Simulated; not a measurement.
Excited configurations of the plutonium ion Pu+: one electron is placed in a higher orbital outside [Rn] 5f6. The ground configuration is [Rn] 5f6 7s1. All-electron calculation, scalar-relativistic Kohn-Sham, r2SCAN, spin-unpolarised, spherical densities, finite nucleus; meta-GGA in the generalised Kohn-Sham scheme; Fermi nuclear charge, rms radius 5.8948 fm. Program: a radial shooting solver on a logarithmic mesh with Libxc functionals. Excitation = E - E(ground); binding = E(ion) - E, where the ion is the core of charge +2; n* = 2/sqrt(2 binding) in atomic units, and the quantum defect is n - n*.

outer orbital	excitation (eV)	binding (eV)	n*	eigenvalue (eV)	<r> (bohr)
6d	2.069	9.140	2.440	-5.866	3.185
6f	7.887	3.322	4.047	-2.340	9.119
7p	3.714	7.496	2.695	-5.712	5.168
7d	6.856	4.354	3.536	-3.237	8.104
7f	9.006	2.204	4.970	-1.667	15.73

The Delta-SCF ionisation energy is 11.210 eV (NIST Atomic Spectra Database: 11.5 eV, semi-empirical). Self-interaction in the functional shifts the binding energies and quantum defects, so they are the method's values and not measured ones. Spin polarisation and multiplet splitting are left out, so open shells lie too high by an amount that depends on their filling. Spin-orbit splitting is averaged out at the scalar-relativistic level.

Beside tabulated values, note that spin-unpolarised runs miss the spin-polarisation part of the exchange energy of open shells, and scalar-relativistic runs lack spin-orbit coupling.

Timing: 7 timed runs behind this needed 0.16 to 0.18 s of wall time each (median 0.17 s), on one thread (processor not recorded).
